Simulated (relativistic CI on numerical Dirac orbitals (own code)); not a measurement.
# Hyperfine structure of Ac XVIII, mass number 227

Method of calculation: Dirac-Coulomb-Breit CI, KLI orbitals optimised for each configuration, QED by a radiative potential, unscaled Slater integrals (own radial code, finite nucleus).

CI space (outside the closed core [Kr] 4d10 4f14): 5s2.5p6.5d4, 5s2.5p6.5d3.5f, 5s2.5p5.5d5, 5s2.5p6.5d3.6s, 5s2.5p6.5d3.5g, 5s.5p6.5d5, 5s2.5p6.5d3.6p, 5s2.5p6.5d2.5f.6s, 5s2.5p6.5d2.6s.6p, 5s2.5p6.5d3.6d, 5s.5p6.5d4.5f, 5s2.5p6.5d2.6s2, 5s2.5p6.5d.5f.6s2, 5s2.5p6.5d.5g.6s2, 5s2.5p6.5d.6s2.6p, 5p6.5d6, 5p5.5d7. Double excitations out of closed p, d and f shells are left out; levels of such configurations are missing from the list, as are those of other unlisted configurations, and high levels can miss mixing partners.

Nuclear spin I = 3/2, μ = 1.1 μN, Q = 1.74 b (tables of Stone and Pyykkö). The electronic factors are computed for point nuclear moments, without core polarisation or the Bohr-Weisskopf and QED corrections.

```csv
Level,E (cm⁻¹),A (MHz),B (MHz)
5s2.5p6.5d4 5D_1,45851.5,-514.4,3230
5s2.5p6.5d4 5D_2,66547.6,2261,7040
5s2.5p6.5d4 3H_5,125648.7,3832,8120
5s2.5p6.5d4 3H_6,131947.1,4058,9700
5s2.5p6.5d4 3G_4,138800.2,4416,-2940
```

Levels with J = 0, under 50 % of one LS term, or S terms without an open s electron are left out. Small factors come from cancelling terms and can be off by tens of per cent or more.

At this charge energies of transitions that change n are usually good to better than 1 %, and those within a shell (Δn = 0) to a few per cent. Terms inside the open d or f shell come out 10 to 20 % too wide with unscaled integrals.

**Question.** Give the hyperfine levels of 5s2.5p6.5d4 5D_2 relative to its centre of gravity.

**Answer.** With K = F(F + 1) − I(I + 1) − J(J + 1), E = AK/2 + B[¾K(K + 1) − I(I + 1)J(J + 1)]/[2I(2I − 1)J(2J − 1)]: F = 1/2: -4011, F = 3/2: -6782, F = 5/2: -5532, F = 7/2: 8543 MHz.

LS names give the leading component of a level, which can be under half, so a name can repeat, a term be missing and a line seem to break the LS rules.

Timing: the calculation behind this took 3.7 s of wall time on one thread of Arm Neoverse N1. The host was shared, so the time is rough.
